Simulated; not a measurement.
A series at Ga: from `C[CH](C)[Ga]([CH](C)C)[CH](C)C`, ligands are replaced one by one, each step taking up H₂ and setting free `CCC`; n counts the steps. PBE0-D4/def2-TZVP geometries. Each molecule was computed in one conformer, which needn't be the lowest.

```
n                          molecule  HOMO energy, ωB97M-V/def2-TZVPP (eV)
0  `C[CH](C)[Ga]([CH](C)C)[CH](C)C`                                 -8.59
1           `C[CH](C)[GaH][CH](C)C`                                     ?
2                  `C[CH](C)[GaH2]`                                 -9.35
3                          `[GaH3]`                                -10.83
```

Problem. By hand: fit a straight line y = ȳ + b (n − n̄) to the 3 given rows and predict n = 1.

Solution. n̄ = 1.667, ȳ = -9.590; Σ(n − n̄)(y − ȳ) = -3.240, Σ(n − n̄)² = 4.667, so b = -0.694 eV a step. Prediction: -9.590 + (-0.694) × (-0.667) = -9.13 eV.

Problem. By hand: compare with the computed value, -8.79 eV, and give the steps along the whole series.

Solution. The line misses by 0.34 eV (computed minus predicted). Steps: -0.20, -0.56, -1.48 eV.

One step carries most of the change, so a line is a poor guide. The highest orbital can change its character along such a series. The miss is 15.2 % of the series' range.

Wall times of runs on species here (4 to 31 atoms): PBE0-D4/def2-TZVPP single point (4 runs), 0.75 to 9.5 s each on 2 to 11 threads, plus one NVIDIA H100 GPU for 2 of the runs; PBE0-D4/def2-TZVP vibrational analysis (2 runs), 14 s to 2.5 min each on 2 to 4 threads. They ran on AMD EPYC 7R13 or Arm Neoverse V2 (where recorded). Some hosts and some GPUs were shared with other jobs. The program was a development build.
